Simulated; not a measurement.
Program: an electronic-structure code.

input.yaml

```yaml
crystal:
  lattice:
    - [10.46, 0.0, 0.0]
    - [0.0, 10.46, 0.0]
    - [0.0, 0.0, 10.46]
  atoms:
    - { symbol: K, position: [0.03922471, -0.00375772, -0.04879343] }
    - { symbol: K, position: [0.43137171, 0.05038132, -0.03793764] }
    - { symbol: K, position: [-0.02941376, 0.52171093, 0.00659581] }
    - { symbol: K, position: [0.02282998, -0.02677723, 0.49256663] }
    - { symbol: K, position: [0.25436992, 0.20486889, 0.24518482] }
    - { symbol: K, position: [0.44703643, 0.53470713, 0.05737629] }
    - { symbol: K, position: [0.52233907, -0.01599414, 0.54900597] }
    - { symbol: K, position: [0.79766089, 0.15264978, 0.29019361] }
    - { symbol: K, position: [0.0415109, 0.5336789, 0.49007969] }
    - { symbol: K, position: [0.19584288, 0.72550793, 0.24564062] }
    - { symbol: K, position: [0.22314157, 0.25558306, 0.71802854] }
    - { symbol: K, position: [0.49180146, 0.57677354, 0.51102527] }
    - { symbol: K, position: [0.77272488, 0.74686336, 0.23856179] }
    - { symbol: K, position: [0.81414304, 0.24551465, 0.71108459] }
    - { symbol: K, position: [0.26707497, 0.71777595, 0.7856496] }
    - { symbol: K, position: [0.74895223, 0.74007642, 0.74037372] }
    - { symbol: Na, position: [0.64805052, 0.29112744, -0.02854844] }
basis:
  ecutwfc: 500.0
kpoints:
  mp_grid: { grid: [1, 1, 1] }
hamiltonian:
  xc: r2scan
scf:
  occupations: { method: fermi_dirac, width: 0.15 }
  lower_state_search: "off"
  max_iter: 80
md:
  timestep: -0.5
  n_steps: 25
  ensemble: nvt_langevin
  temperature: 1680.0
  initial_velocities: maxwell_boltzmann
  seed: 658112
  friction: 0.005
```

Command:

```bash
$ dft run input.yaml --threads 4 --pin off --max-ram 10240MiB --backend cpu --events-out ev --progress --plain --runs-dir out
```

Task: Does this input run?

Result: The input was rejected before any iteration.

```
Error: invalid value for `md.timestep`: must be finite and > 0; got -0.5 fs
```

The r2SCAN dynamics run behind this (17 atoms in its input) lasted 0.03 s of wall time on 4 threads of Intel Xeon Platinum 8488C (Sapphire Rapids). The host was shared with other jobs. The program was a development build.
